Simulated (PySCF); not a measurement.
Species: C8H24BN4 (charge -1).
SMILES with atom numbers: `[CH3:1][N:2]([CH3:3])[B-:4]([N:5]([CH3:6])[CH3:7])([N:8]([CH3:9])[CH3:10])[N:11]([CH3:12])[CH3:13]` (hydrogens: H14, H15, H16 on C1; H17, H18, H19 on C3; H20, H21, H22 on C6; H23, H24, H25 on C7; H26, H27, H28 on C9; H29, H30, H31 on C10; H32, H33, H34 on C12; H35, H36, H37 on C13)

Geometry (PBE0-D3(BJ)/def2-SVP, Å), atoms numbered from 1 in this order:
```
atom  x, y, z in Å
C1     1.5951    2.4673    1.2019
N2     1.5528    1.1977    0.5515
C3     2.7140    0.4285    0.8628
B4     0.1864    0.4491    0.4368
N5     0.4037   -0.7522   -0.5389
C6     1.0941   -0.5295   -1.7679
C7    -0.6736   -1.6704   -0.7221
N8    -0.8688    1.4951   -0.0461
C9    -0.5624    2.2817   -1.1965
C10   -2.2537    1.1539   -0.0171
N11   -0.3423   -0.1448    1.7823
C12   -0.7420    0.7626    2.8084
C13    0.2987   -1.2916    2.3383
H14    2.4235    3.1089    0.8199
H15    1.7562    2.3994    2.3075
H16    0.6470    3.0026    1.0482
H17    2.6251   -0.5810    0.4355
H18    2.8864    0.3051    1.9618
H19    3.6464    0.8922    0.4645
H20    1.6123   -1.4475   -2.1322
H21    0.4246   -0.2124   -2.6070
H22    1.8467    0.2623   -1.6415
H23   -1.2559   -1.7630    0.2064
H24   -1.3886   -1.3655   -1.5274
H25   -0.3169   -2.6871   -1.0093
H26   -0.8730    1.8043   -2.1601
H27    0.5218    2.4562   -1.2585
H28   -1.0716    3.2738   -1.1782
H29   -2.4535    0.4541    0.8073
H30   -2.9060    2.0483    0.1204
H31   -2.6148    0.6640   -0.9566
H32    0.0948    1.0666    3.4872
H33   -1.5234    0.3288    3.4756
H34   -1.1468    1.6834    2.3639
H35    1.1498   -1.0423    3.0213
H36   -0.3996   -1.9116    2.9484
H37    0.7061   -1.9233    1.5355
```

The closed-shell ground state was solved at several levels (PySCF, density fitting, gas phase, non-relativistic). The geometry's basis has no diffuse functions, a weakness for an anion. No diffuse functions stand in pcSseg-1, which bears on an anion's orbital energies.

```
            level  basis functions  total energy (Eh)  HOMO (eV)  LUMO (eV)  gap (eV)
   B3LYP/pcSseg-1              341          -563.1743      -0.42       4.51      4.93
wB97X-D/def2-SVPD              452          -562.6753      -2.58       5.41      7.99
```

Task: Estimate the row for PBE0/pcSseg-1, a basis of 341 functions; the other rows only guide the guess.

Result: Total energy -562.4762 Eh, HOMO -0.61 eV, LUMO 4.81 eV, gap 5.42 eV.

Task: Over all these levels, which gives the widest orbital gap and which the narrowest?

Result: wB97X-D/def2-SVPD (range-separated hybrid) has the widest, 7.99 eV, and B3LYP/pcSseg-1 (global hybrid, 20 % exact exchange) the narrowest, 4.93 eV. Functional and basis both differ between the two, so the spread mixes both effects.

One conformer stands for the species.

wB97X-D is run here without its empirical dispersion term; that term would change no orbital, density or response property at a fixed geometry.

Wall time of the runs with 37 atoms in the input: B3LYP/pcSseg-1 NMR shielding, 80 s; PBE0/pcSseg-1 NMR shielding, 1.8 min; TDDFT wB97X-D/def2-SVPD, 3.8 min. They ran on 2 threads of Intel Xeon at 2.8 GHz. Each time covers all that its run computed. The hosts were shared, so the times are rough.
